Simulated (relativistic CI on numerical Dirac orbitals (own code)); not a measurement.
# Energy levels of Bh⁴⁷⁺

Calculated at this level of theory: Dirac-Coulomb-Breit CI, orbitals from a KLI potential per configuration, a model potential for QED, unscaled Slater integrals (own radial code, finite nucleus).

CI space (outside the closed core [Ar] 3d10 4s2): 4p⁶4d¹⁰4f¹⁴, 4p⁶4d¹⁰4f¹³5s, 4p⁶4d¹⁰4f¹²5s², 4p⁶4d¹⁰4f¹³5p, 4p⁶4d¹⁰4f¹²5s5p, 4p⁶4d⁹4f¹⁴5s, 4p⁶4d¹⁰4f¹³5d, 4p⁶4d¹⁰4f¹²5p², 4p⁶4d⁹4f¹³5s², 4p⁶4d¹⁰4f¹²5s5d, 4p⁶4d¹⁰4f¹³5f, 4p⁶4d⁹4f¹³5s5p, 4p⁶4d¹⁰4f¹²5p5d, 4p⁶4d⁹4f¹⁴5p, 4p⁶4d¹⁰4f¹³6s, 4p⁶4d¹⁰4f¹³5g, 4p⁶4d⁹4f¹³5p², 4p⁶4d⁸4f¹⁴5s², 4p⁶4d⁹4f¹³5s5d, 4p⁶4d¹⁰4f¹²5d², 4p⁶4d¹⁰4f¹³6p, 4p⁶4d⁹4f¹⁴5d, 4p⁵4d¹⁰4f¹³5s², 4p⁵4d¹⁰4f¹⁴5s, 4p⁶4d¹⁰4f¹³6d, 4p⁶4d⁸4f¹⁴5s5p, 4p⁶4d⁹4f¹³5p5d, 4p⁵4d¹⁰4f¹³5s5p, 4p⁶4d⁹4f¹⁴5f, 4p⁶4d¹⁰4f¹³6f, 4p⁶4d¹⁰4f¹³7s, 4p⁶4d⁸4f¹⁴5p², 4p⁶4d⁸4f¹⁴5s5d, 4p⁶4d⁹4f¹³5d², 4p⁵4d¹⁰4f¹⁴5p, 4p⁶4d⁹4f¹⁴6s. Levels of other configurations are missing.

| No. | Configuration | Term | J | E (eV) | % | Next component (%) | jj configuration (%) |
| --- | --- | --- | --- | --- | --- | --- | --- |
| 41 | 4p⁶4d¹⁰4f¹³5d | ³H° | 5 | 815.195 | 49 | 40 ¹H° | 4f7/2^7 5d3/2 (100) |
| 42 | 4p⁶4d¹⁰4f¹³5d | ³F° | 3 | 816.945 | 42 | 38 ³D° | 4f7/2^7 5d3/2 (98) |
| 43 | 4f¹²(1D)5s<2D>5p | ³D° | 1 | 817.464 | 41 | 20 ³P° | 4f7/2^6 5s 5p1/2 (97) |
| 44 | 4f¹²(1D)5s<2D>5p | ³F° | 3 | 817.625 | 27 | 27 ³D° | 4f7/2^6 5s 5p1/2 (98) |
| 45 | 4f¹²(1D)5s<2D>5p | ³F° | 2 | 817.731 | 25 | 22 ¹D° | 4f7/2^6 5s 5p1/2 (98) |
| 46 | 4p⁶4d¹⁰4f¹³5d | ³G° | 4 | 818.408 | 45 | 25 ³F° | 4f7/2^7 5d3/2 (99) |
| 47 | 4f¹²(1S)5s<2S>5p | ³P° | 0 | 822.806 | 60 | 34 ⁵D° | 4f7/2^6 5s 5p1/2 (97) |
| 48 | 4f¹²(3H)5s<4H>5p | ⁵I° | 5 | 829.405 | 27 | 20 ⁵H° | 4f5/2^5 4f7/2^7 5s 5p1/2 (100) |
| 49 | 4f¹²(1S)5s<2S>5p | ³P° | 1 | 829.927 | 40 | 20 ⁵D° | 4f7/2^6 5s 5p1/2 (97) |
| 50 | 4f¹²(1G)5s<2G>5p | ³G° | 4 | 831.532 | 24 | 15 ³H° | 4f5/2^5 4f7/2^7 5s 5p1/2 (100) |
| 51 | 4f¹²(3F)5s<4F>5p | ⁵G° | 3 | 832.283 | 29 | 24 ⁵F° | 4f5/2^5 4f7/2^7 5s 5p1/2 (100) |
| 52 | 4p⁶4d⁹4f¹⁴5s | ³D | 3 | 833.378 | 100 |  | 4d5/2^5 5s (100) |
| 53 | 4p⁶4d⁹4f¹⁴5s | ¹D | 2 | 835.375 | 58 | 41 ³D | 4d5/2^5 5s (99) |
| 54 | 4f¹²(3H)5s<4H>5p | ⁵I° | 6 | 836.306 | 31 | 29 ³I° | 4f5/2^5 4f7/2^7 5s 5p1/2 (99) |
| 55 | 4f¹²(3H)5s<4H>5p | ³H° | 5 | 836.684 | 27 | 21 ³I° | 4f5/2^5 4f7/2^7 5s 5p1/2 (99) |
| 56 | 4p⁶4d¹⁰4f¹²5s5p | ³G° | 4 | 837.592 | 28 | 20 ³H° | 4f5/2^5 4f7/2^7 5s 5p1/2 (99) |
| 57 | 4f¹²(3F)5s<4F>5p | ⁵F° | 2 | 837.922 | 23 | 21 ³D° | 4f5/2^5 4f7/2^7 5s 5p1/2 (97) |
| 58 | 4f¹²(3F)5s<4F>5p | ³G° | 5 | 839.098 | 28 | 21 ³H° | 4f5/2^5 4f7/2^7 5s 5p1/2 (99) |
| 59 | 4p⁶4d¹⁰4f¹²5s5p | ¹G° | 4 | 839.245 | 20 | 20 ³F° | 4f5/2^5 4f7/2^7 5s 5p1/2 (99) |
| 60 | 4f¹²(3F)5s<2F>5p | ³G° | 3 | 839.756 | 26 | 26 ³F° | 4f5/2^5 4f7/2^7 5s 5p1/2 (99) |
| 61 | 4f¹²(3F)5s<4F>5p | ⁵G° | 4 | 839.978 | 30 | 25 ³F° | 4f5/2^5 4f7/2^7 5s 5p1/2 (99) |
| 62 | 4f¹²(3F)5s<2F>5p | ³G° | 3 | 840.218 | 27 | 18 ³F° | 4f5/2^5 4f7/2^7 5s 5p1/2 (99) |
| 63 | 4f¹²(1I)5s<2I>5p | ³K° | 6 | 841.069 | 39 | 30 ³I° | 4f5/2^5 4f7/2^7 5s 5p1/2 (99) |
| 64 | 4f¹²(3F)5s<2F>5p | ³F° | 2 | 841.362 | 29 | 22 ³D° | 4f5/2^5 4f7/2^7 5s 5p1/2 (99) |
| 65 | 4f¹²(3P)5s<4P>5p | ⁵D° | 1 | 842.887 | 42 | 29 ⁵P° | 4f5/2^5 4f7/2^7 5s 5p1/2 (99) |
| 66 | 4p⁶4d¹⁰4f¹³5d | ³H° | 4 | 843.956 | 85 | 11 ¹G° | 4f5/2^5 4f7/2^8 5d3/2 (99) |
| 67 | 4p⁶4d¹⁰4f¹³5d | ³D° | 1 | 844.425 | 46 | 42 ³P° | 4f5/2^5 4f7/2^8 5d3/2 (85) |
| 68 | 4p⁶4d¹⁰4f¹³5d | ³F° | 2 | 845.296 | 56 | 27 ¹D° | 4f5/2^5 4f7/2^8 5d3/2 (96) |
| 69 | 4f¹²(3P)5s<4P>5p | ³D° | 3 | 846.636 | 28 | 20 ⁵D° | 4f5/2^5 4f7/2^7 5s 5p1/2 (97) |
| 70 | 4f¹²(3P)5s<2P>5p | ³D° | 2 | 846.794 | 25 | 15 ⁵G° | 4f5/2^5 4f7/2^7 5s 5p1/2 (93) |
| 71 | 4f¹²(3P)5s<2P>5p | ³P° | 1 | 847.407 | 33 | 19 ³S° | 4f5/2^5 4f7/2^7 5s 5p1/2 (95) |
| 72 | 4f¹²(1I)5s<2I>5p | ³K° | 7 | 847.846 | 39 | 30 ³I° | 4f5/2^5 4f7/2^7 5s 5p1/2 (98) |
| 73 | 4f¹²(1I)5s<2I>5p | ³H° | 6 | 847.932 | 37 | 29 ³K° | 4f5/2^5 4f7/2^7 5s 5p1/2 (96) |
| 74 | 4p⁶4d¹⁰4f¹³5d | ³G° | 3 | 848.030 | 70 | 21 ¹F° | 4f5/2^5 4f7/2^8 5d3/2 (99) |
| 75 | 4f¹²(1I)5s<2I>5p | ³I° | 5 | 848.921 | 36 | 30 ³H° | 4f5/2^5 4f7/2^7 5s 5p1/2 (98) |
| 76 | 4f¹²(3P)5s<2P>5p | ³P° | 0 | 851.191 | 49 | 28 ⁵D° | 4f5/2^5 4f7/2^7 5s 5p1/2 (99) |
| 77 | 4f¹²(3P)5s<4P>5p | ⁵D° | 2 | 851.258 | 32 | 23 ³P° | 4f5/2^5 4f7/2^7 5s 5p1/2 (84) |
| 78 | 4f¹²(3P)5s<2P>5p | ³D° | 1 | 851.371 | 48 | 21 ⁵P° | 4f5/2^5 4f7/2^7 5s 5p1/2 (98) |
| 79 | 4p⁶4d¹⁰4f¹³5d | ³H° | 6 | 851.461 | 98 | 1 4p⁶4d¹⁰4f¹²5s5p ³H° | 4f7/2^7 5d5/2 (98) |
| 80 | 4p⁶4d¹⁰4f¹³5d | ¹D° | 2 | 852.125 | 49 | 21 ³P° | 4f7/2^7 5d5/2 (83) |
| 81 | 4p⁶4d¹⁰4f¹³5d | ³F° | 4 | 854.994 | 63 | 34 ¹G° | 4f7/2^7 5d5/2 (99) |
| 82 | 4p⁶4d¹⁰4f¹³5d | ³D° | 3 | 855.053 | 46 | 46 ¹F° | 4f7/2^7 5d5/2 (99) |
| 83 | 4p⁶4d¹⁰4f¹³5d | ³G° | 5 | 855.744 | 82 | 17 ¹H° | 4f7/2^7 5d5/2 (99) |
| 84 | 4p⁶4d¹⁰4f¹³5d | ¹P° | 1 | 855.768 | 83 | 16 ³P° | 4f7/2^7 5d5/2 (85) |
| 85 | 4f¹²(3H)5s<4H>5p | ⁵I° | 4 | 859.780 | 39 | 31 ³H° | 4f5/2^4 4f7/2^8 5s 5p1/2 (99) |
| 86 | 4f¹²(1D)5s<2D>5p | ³F° | 2 | 866.692 | 34 | 22 ³D° | 4f5/2^4 4f7/2^8 5s 5p1/2 (97) |
| 87 | 4f¹²(3H)5s<2H>5p | ³I° | 5 | 866.956 | 35 | 21 ³H° | 4f5/2^4 4f7/2^8 5s 5p1/2 (99) |
| 88 | 4f¹²(3H)5s<2H>5p | ³H° | 4 | 868.061 | 24 | 20 ³G° | 4f5/2^4 4f7/2^8 5s 5p1/2 (99) |
| 89 | 4f¹²(3H)5s<4H>5p | ³G° | 3 | 868.423 | 44 | 29 ⁵H° | 4f5/2^4 4f7/2^8 5s 5p1/2 (98) |
| 90 | 4f¹²(1D)5s<2D>5p | ³F° | 3 | 873.545 | 26 | 20 ³G° | 4f5/2^4 4f7/2^8 5s 5p1/2 (98) |
| 91 | 4f¹²(1D)5s<2D>5p | ³F° | 2 | 874.459 | 22 | 20 ¹D° | 4f5/2^4 4f7/2^8 5s 5p1/2 (97) |
| 92 | 4f¹²(1D)5s<2D>5p | ³D° | 1 | 874.505 | 43 | 19 ⁵F° | 4f5/2^4 4f7/2^8 5s 5p1/2 (96) |
| 93 | 4p⁶4d¹⁰4f¹³5d | ³P° | 0 | 876.961 | 99 | 1 4p⁶4d¹⁰4f¹²5s5p ³P° | 4f5/2^5 4f7/2^8 5d5/2 (99) |
| 94 | 4p⁶4d¹⁰4f¹³5d | ³D° | 1 | 880.229 | 53 | 40 ³P° | 4f5/2^5 4f7/2^8 5d5/2 (97) |
| 95 | 4p⁶4d¹⁰4f¹³5d | ³H° | 5 | 881.393 | 50 | 43 ¹H° | 4f5/2^5 4f7/2^8 5d5/2 (100) |
| 96 | 4p⁶4d¹⁰4f¹³5d | ³D° | 2 | 882.480 | 51 | 33 ³F° | 4f5/2^5 4f7/2^8 5d5/2 (99) |
| 97 | 4f¹²(1S)5s<2S>5p | ³P° | 0 | 882.650 | 72 | 22 ⁵D° | 4f5/2^4 4f7/2^8 5s 5p1/2 (97) |
| 98 | 4p⁶4d¹⁰4f¹³5d | ³F° | 3 | 884.147 | 49 | 22 ³G° | 4f5/2^5 4f7/2^8 5d5/2 (99) |
| 99 | 4p⁶4d¹⁰4f¹³5d | ³G° | 4 | 884.770 | 52 | 30 ¹G° | 4f5/2^5 4f7/2^8 5d5/2 (100) |
| 100 | 4f¹²(1S)5s<2S>5p | ³P° | 1 | 889.874 | 47 | 20 ¹P° | 4f5/2^4 4f7/2^8 5s 5p1/2 (97) |
| 101 | 4f¹²(3H)5p²(1S) | ³H | 6 | 915.570 | 40 | 17 ⁵G | 4f7/2^6 5p1/2^2 (98) |
| 102 | 4f¹²(3F)5p²(1S) | ³F | 4 | 917.542 | 30 | 17 ³G | 4f7/2^6 5p1/2^2 (99) |
| 103 | 4f¹²(1D)5p²(3P) | ³F | 2 | 925.122 | 25 | 20 ¹D | 4f7/2^6 5p1/2^2 (98) |
| 104 | 4p⁶4d⁹4f¹⁴5s | ³D | 1 | 934.246 | 100 |  | 4d3/2^3 4d5/2^6 5s (100) |
| 105 | 4p⁶4d⁹4f¹⁴5s | ³D | 2 | 935.393 | 58 | 41 ¹D | 4d3/2^3 4d5/2^6 5s (100) |
| 106 | 4p⁶4d⁹4f¹⁴5p | ³P° | 2 | 936.432 | 49 | 34 ³D° | 4d5/2^5 5p1/2 (99) |
| 107 | 4p⁶4d⁹4f¹⁴5p | ³F° | 3 | 937.153 | 45 | 33 ¹F° | 4d5/2^5 5p1/2 (99) |
| 108 | 4f¹²(1S)5p²(3P) | ³P | 0 | 937.420 | 59 | 22 ⁵D | 4f7/2^6 5p1/2^2 (97) |
| 109 | 4f¹²(3H)5p²(1S) | ³H | 5 | 944.484 | 32 | 16 ⁵I | 4f5/2^5 4f7/2^7 5p1/2^2 (99) |
| 110 | 4f¹²(1G)5p²(3P) | ³H | 4 | 947.043 | 22 | 21 ³F | 4f5/2^5 4f7/2^7 5p1/2^2 (99) |

Energies count from the lowest computed level; ° marks odd parity. Percentages are summed over parent terms; the parents shown are those of the largest component, closed shells are left out there, and <> holds an intermediate term. Filled j subshells are mostly left out of the jj labels.

The mean weight of the leading LS term, summed over parents, in these 70 levels is 45 %, and that of the leading jj configuration (from the same eigenvectors) 98 %, so jj coupling describes them better and the LS labels are nominal.

At this charge energies of transitions that change n are usually good to better than 1 %, and those within a shell (Δn = 0) to a few per cent.

LS names give the leading component of a level, which can be under half, so a name can repeat, a term be missing and a line seem to break the LS rules.

Cost: the calculation behind this took 5.9 s on one thread (processor not recorded).
